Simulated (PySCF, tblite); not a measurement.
Isomers of C3H6F3NSi2, one GFN2-xTB conformer each. Single-point energies are computed at PBE0/pcSseg-1 (PySCF, gas phase, no added dispersion term), electronic only.

Question: Rank them by PBE0/pcSseg-1 energy, lowest first (kJ/mol).
A. `[CH:1]#[C:2][SiH2:3][NH:4][SiH2:5][C:6]([F:7])([F:8])[F:9]` with C2–Si3–N4–Si5 -68°, Si3–N4–Si5–C6 -178°
B. `[CH:1]#[C:2][CH2:3][NH:4][SiH2:5][Si:6]([F:7])([F:8])[F:9]` with C2–C3–N4–Si5 86°, C3–N4–Si5–Si6 177°

Answer: B (0.0), A (353.2).

As drawn, the lower has an Si–F bond and an Si–Si bond, which the higher lacks; the higher has two fluorines on one carbon and an Si–C bond, which the lower lacks. GFN2-xTB itself gives, in the same order: 0.0, 414.0. Both levels put the same isomer lowest.

Which frontier levels, dipoles and rotational constants go with these structures?

```
                  SMILES  HOMO (eV, PBE0/pcSseg-1)  LUMO (eV)  dipole (D)       A, B, C (MHz)
  C#CCN[SiH2][Si](F)(F)F                     -7.65      -1.10        3.71  2554, 483.7, 475.2
C#C[SiH2]N[SiH2]C(F)(F)F                     -8.03      -0.74        2.79  2515, 493.3, 465.9
```

What happens when harmonic zero-point energies from GFN2-xTB frequencies are added?

| SMILES | ZPE (kJ/mol) | electronic (kJ/mol) | with ZPE (kJ/mol) |
| --- | --- | --- | --- |
| C#CCN[SiH2][Si](F)(F)F | 230.3 | 0.0 | 0.0 |
| C#C[SiH2]N[SiH2]C(F)(F)F | 209.9 | 353.2 | 332.8 |

The zero-point energies span 20.4 kJ/mol. The order is unchanged.

Wall-clock times with 15 atoms in the input: PBE0/pcSseg-1 NMR shielding in PySCF (2 runs), 60 s each. They ran on one thread of Arm Neoverse N1. The times give a sense of scale. The hosts were shared, so the times are rough.
